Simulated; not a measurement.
One change: `C=[C](O)[GaH2]` becomes `C=C(O)B[SiH3]`.

PBE0-D4/def2-TZVP geometries, multiplicity 1. Each molecule was computed in one conformer, which needn't be the lowest.

Scalar relativity is left out up to krypton.

```
                               property  `C=[C](O)[GaH2]`
  HOMO–LUMO gap (B3LYP/def2-TZVPP) / eV              4.53
  HOMO energy (ωB97M-V/def2-TZVPP) / eV             -9.08
    HOMO–LUMO gap (PBE/def2-TZVPP) / eV              3.09
HOMO–LUMO gap (ωB97M-V/def2-TZVPP) / eV              8.94
  LUMO energy (ωB97M-V/def2-TZVPP) / eV             -0.14
      LUMO energy (PBE/def2-TZVPP) / eV             -2.65
```

(1) Give the same properties after the change, and the shifts. (An estimate is asked.)

Results:

(1) The calculation gave: 
| property | `C=C(O)B[SiH3]` | shift |
| --- | --- | --- |
| HOMO–LUMO gap (B3LYP/def2-TZVPP) / eV | 4.27 | -0.26 |
| HOMO energy (ωB97M-V/def2-TZVPP) / eV | -9.45 | -0.37 |
| HOMO–LUMO gap (PBE/def2-TZVPP) / eV | 2.64 | -0.45 |
| HOMO–LUMO gap (ωB97M-V/def2-TZVPP) / eV | 8.80 | -0.14 |
| LUMO energy (ωB97M-V/def2-TZVPP) / eV | -0.65 | -0.51 |
| LUMO energy (PBE/def2-TZVPP) / eV | -3.50 | -0.85 |

With PBE0 the HOMO falls by 0.38 eV and the LUMO falls by 0.74 eV, so the gap narrows by about 0.36 eV. PBE moves the HOMO by -0.40 eV and ωB97M-V by -0.37 eV.

B3LYP here is the variant with VWN-RPA as its local correlation; programs differ in this.

Wall-clock times of runs on species here (9 to 12 atoms): PBE0-D4/def2-TZVPP single point (2 runs), 2.8 to 3.2 s each on 2 to 4 threads; B97M-V/def2-TZVPP single point, 8 s on 2 threads; PBE0-D4/def2-TZVP relaxation (2 runs), 34 to 91 s each on 2 to 4 threads; PBE0-D4/def2-TZVP vibrational analysis, 2.3 min on 2 threads. They ran on AMD EPYC 7B13 or Arm Neoverse V1. The hosts were shared with other jobs. The program was a development build.
